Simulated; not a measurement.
Results of a calculation; reference values are marked as such.
Ionisation ladder of phosphorus, from P+ to P10+. Each ion is in the ground configuration listed by NIST, and IE = E(next ion) - E(this ion). Level of theory: non-relativistic Kohn-Sham, PBEsol, spin-unpolarised, spherical densities, point nucleus (a radial shooting solver on a logarithmic mesh with Libxc functionals).

| species | configuration | E (hartree) | IE, Delta-SCF (eV) | -e(HOMO) (eV) | HOMO | IE, NIST (eV) | kind | error (eV) |
|---|---|---|---|---|---|---|---|---|
| P+ | [Ne] 3s2 3p2 | -340.10491 | 19.124 | 14.192 | 3p | 19.769 | semi-emp. | -0.646 |
| P2+ | [Ne] 3s2 3p1 | -339.40212 | 29.716 | 24.251 | 3p | 30.203 | exp. | -0.487 |
| P3+ | [Ne] 3s2 | -338.31007 | 51.790 | 45.444 | 3s | 51.444 | exp. | +0.346 |
| P4+ | [Ne] 3s1 | -336.40684 | 64.479 | 58.157 | 3s | 65.025 | exp. | -0.546 |
| P5+ | [Ne] | -334.03728 | 221.50 | 199.58 | 2p | 220.43 | semi-emp. | +1.1 |
| P6+ | [He] 2s2 2p5 | -325.89743 | 267.26 | 243.90 | 2p | 263.6 | semi-emp. | +3.7 |
| P7+ | [He] 2s2 2p4 | -316.07580 | 315.80 | 291.08 | 2p | 309.6 | semi-emp. | +6.2 |
| P8+ | [He] 2s2 2p3 | -304.47021 | 366.97 | 340.96 | 2p | 372.3 | semi-emp. | -5.3 |
| P9+ | [He] 2s2 2p2 | -290.98441 | 420.53 | 393.37 | 2p | 424.4 | semi-emp. | -3.9 |
| P10+ | [He] 2s2 2p1 | -275.53022 | 476.15 | 448.04 | 2p | 479.44 | semi-emp. | -3.3 |

Reference values: NIST Atomic Spectra Database (exp. = measured, semi-emp. = semi-empirical, theory = theoretical value adopted there). The ionisation energy per charge of the ion left behind rises most, in proportion, at P5+ ([Ne]), from 12.896 to 36.916 eV. Against the entries that are not theoretical the mean signed error is -0.4 % and the largest -3.3 %. Spin polarisation and multiplet splitting are left out, so open shells lie too high by an amount that depends on their filling.

Beside tabulated values, note that spin-unpolarised runs miss the spin-polarisation part of the exchange energy of open shells.

Cost: 11 timed runs behind this took 0.03 to 3.4 s of wall time each (median 0.05 s), on one thread (processor not recorded).
